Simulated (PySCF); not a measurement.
Isomers of C5H13OSi (doublet state), one GFN2-xTB conformer each. Single-point energies are computed at B3LYP/pcH-1 (PySCF, gas phase, no added dispersion term), electronic only. GFN2-xTB treats the open shell by occupation alone, and not every SCF solution was tested for stability.

| SMILES | GFN2-xTB relative energy (kcal/mol) |
| --- | --- |
| C[CH]O[SiH2]CCC | 12.6 |
| [CH2][C@H](CC)CO[SiH3] | 13.9 |
| C[CH][C@@H](CC)O[SiH3] | 8.8 |
| CCC(CC)O[SiH2] | 0.0 |
| CC(C)O[Si](C)C | 11.7 |

Conformers: `[CH3:1][CH:2][O:3][SiH2:4][CH2:5][CH2:6][CH3:7]` (doublet state) with C1–C2–O3–Si4 168°, C2–O3–Si4–C5 177°, O3–Si4–C5–C6 178°, Si4–C5–C6–C7 178°; `[CH2:1][C@H:2]([CH2:3][CH3:4])[CH2:5][O:6][SiH3:7]` (doublet state) with H–C1–C2–C3 -102° and 62°, C1–C2–C3–C4 65°, C1–C2–C5–O6 -63°, C2–C5–O6–Si7 44°; `[CH3:1][CH:2][C@@H:3]([CH2:4][CH3:5])[O:6][SiH3:7]` (doublet state) with C1–C2–C3–C4 147°, C2–C3–C4–C5 -62°, C2–C3–O6–Si7 141°; `[CH3:1][CH2:2][CH:3]([CH2:4][CH3:5])[O:6][SiH2:7]` (doublet state) with C1–C2–C3–C4 -175°, C2–C3–C4–C5 70°, C2–C3–O6–Si7 -137°, C3–O6–Si7–H 61° and -67°; `[CH3:1][CH:2]([CH3:3])[O:4][Si:5]([CH3:6])[CH3:7]` (doublet state) with C1–C2–O4–Si5 169°, C2–O4–Si5–C6 -56°.

Question: What does B3LYP/pcH-1 give for the same structures?

Answer: 
| SMILES | B3LYP/pcH-1 E (Eh) | B3LYP/pcH-1 (kcal/mol) | GFN2-xTB (kcal/mol) | point group |
| --- | --- | --- | --- | --- |
| CC(C)O[Si](C)C | -563.13098 | 0.0 | 11.7 | C1 |
| C[CH]O[SiH2]CCC | -563.09773 | 20.9 | 12.6 | C1 |
| CCC(CC)O[SiH2] | -563.09293 | 23.9 | 0.0 | C1 |
| C[CH][C@@H](CC)O[SiH3] | -563.07908 | 32.6 | 8.8 | C1 |
| [CH2][C@H](CC)CO[SiH3] | -563.06780 | 39.6 | 13.9 | C1 |

GFN2-xTB puts CCC(CC)O[SiH2] lowest instead; measured from each level's own lowest isomer, the values differ by up to 25.7 kcal/mol ([CH2][C@H](CC)CO[SiH3]: 13.9 against 39.6). As drawn, the lowest has an Si–C bond, which the highest lacks. Neighbours under 5.0 kcal/mol apart (C[CH]O[SiH2]CCC and CCC(CC)O[SiH2]) can change places with a better method, another conformer or zero-point energy.

Time and hardware: 5 timed runs behind this (inputs of 20 atoms) took 87 s to 2.8 min of wall time each (median 2 min), on one thread of various AMD EPYC and Arm Neoverse processors. The hosts were shared with other jobs.
